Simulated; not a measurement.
WO2(CH3)2 (C₂H₆O₂W) was relaxed with PBE0-D4 (def2-SVP) in these states: charge +1 doublet, neutral singlet. The geometries follow in no particular order.

In the def2 sets W takes a core potential; there is no spin–orbit coupling.

A:

```tsv
atom	x (Å)	y (Å)	z (Å)
W1	0.248	-0.234	0.396
O2	0.556	-1.873	0.588
O3	0.909	0.486	1.761
C4	-1.905	-0.050	0.676
H5	-2.132	-0.504	1.652
H6	-2.317	-0.615	-0.179
H7	-2.069	1.043	0.650
C8	1.558	0.379	-1.233
H9	1.410	1.473	-1.274
H10	1.166	-0.189	-2.096
H11	2.576	0.084	-0.940
```

B:

| atom | x (Å) | y (Å) | z (Å) |
| --- | --- | --- | --- |
| W1 | -0.370 | -0.693 | 0.034 |
| O2 | 0.337 | -2.199 | -0.325 |
| O3 | -2.000 | -0.910 | 0.477 |
| C4 | -0.305 | 0.506 | -1.698 |
| H5 | -0.834 | 0.042 | -2.546 |
| H6 | 0.746 | 0.665 | -1.997 |
| H7 | -0.779 | 1.482 | -1.493 |
| C8 | 0.659 | 0.155 | 1.666 |
| H9 | 0.221 | 1.140 | 1.907 |
| H10 | 1.725 | 0.284 | 1.407 |
| H11 | 0.600 | -0.474 | 2.568 |

Problem. Judge from the bond lengths which geometry belongs to which state (an estimate).

Solution. A is the charge +1 doublet (W1–C8 2.179 Å, W1–C4 2.179 Å, W1–O3 1.679 Å); B is the neutral singlet (W1–C8 2.107 Å, W1–C4 2.107 Å, W1–O3 1.702 Å).

Of two timed runs behind this (PBE0-D4/def2-SVP relaxation; inputs of 11 atoms), the shorter needed 6.5 s of wall time and the longer 11 s, on 4 threads of Intel Xeon 6975P-C. Launch command: `dft run in.yaml --threads 4 --pin off --events-out ev --progress --plain --max-ram 3916MiB`. The hosts were shared, and the program was a development build.
